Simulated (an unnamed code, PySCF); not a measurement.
Constitutional and geometric isomers with formula C2H6BN. All species are isolated molecules in the gas phase. One relaxed conformer stands for each flexible species; it need not be the lowest. Strings in code marks are SMILES.

Quantity: electronic energy of isomers of C2H6BN relative to `C=CBN` (C–C–B–N torsion 180°), in eV. The restricted reference of `BCN=C` is unstable towards unrestricted orbitals.

Level 1: frozen-core CCSD(T)/cc-pVTZ // B3LYP-D3(BJ)/def2-TZVP (unnamed code)
Level 2: PBE-D3(BJ)/def2-TZVP // B3LYP-D3(BJ)/def2-TZVP (PySCF)
Level 3: B3LYP/6-31G* // B3LYP-D3(BJ)/def2-TZVP (PySCF)
Level 4: SVWN5/6-31G* // B3LYP-D3(BJ)/def2-TZVP (PySCF)

```json
[
 {"species": "`B/C=N/C`", "level 2": "2.42", "level 3": "2.13", "level 4": "2.29"},
 {"species": "`[H]/B=C/NC`", "level 2": "3.18", "level 3": "3.19", "level 4": "3.05"},
 {"species": "`N[C@@H]1BC1`", "level 2": "2.62", "level 3": "2.77", "level 4": "2.46"},
 {"species": "`B/C=C/N`", "level 2": "1.26", "level 3": "1.28", "level 4": "1.15"},
 {"species": "`BCN=C`", "level 2": "2.34", "level 3": "2.10", "level 4": "2.20"},
 {"species": "`C=BNC`", "level 2": "1.08", "level 3": "1.14", "level 4": "1.01"},
 {"species": "`B/C=C\\N`", "level 2": "1.34", "level 3": "1.36", "level 4": "1.20"},
 {"species": "`[H]/B=C(\\C)N`", "level 2": "2.89", "level 3": "2.98", "level 4": "2.82"}
]
```

**Question.** What does level 1 give for each, and how far do the other levels lie from it on average?

**Answer.** 
- `B/C=N/C`: 2.46
- `[H]/B=C/NC`: 3.38
- `N[C@@H]1BC1`: 2.83
- `B/C=C/N`: 1.50
- `BCN=C`: 2.38
- `C=BNC`: 1.23
- `B/C=C\N`: 1.59
- `[H]/B=C(\C)N`: 3.08
Mean absolute difference from level 1, which has limits of its own, over these rows (drawn at random from the members that have all these levels): level 2 0.165 eV, level 3 0.186 eV, level 4 0.282 eV.
